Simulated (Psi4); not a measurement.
The Psi4 input:
```
memory 2 GB

molecule mol {
0 2
  Cl    2.177078   -0.591861   -0.072876
  C     0.500236   -0.172433   -0.017056
  C    -0.488838   -1.110944    0.005753
  C    -1.818750   -0.828699    0.049594
  C    -2.194145    0.514788    0.072750
  C    -1.219601    1.496674    0.050765
  C     0.124006    1.170977    0.006126
  H    -2.564645   -1.608234    0.066182
  H    -3.241350    0.775637    0.107601
  H    -1.508291    2.537416    0.068637
  H     0.886510    1.934632   -0.011115
}

set basis sto-3g
set reference uks

energy('r2scan')
print_variables()
```

Task: What total energy does R2SCAN/STO-3G (Psi4 1.11) give?

Result: -683.1978 Eh

Task: Estimate the <S^2> that R2SCAN/STO-3G returns for this input.

Result: 0.766

These values belong to the state on which the SCF converged, which isn't shown to be the lowest.
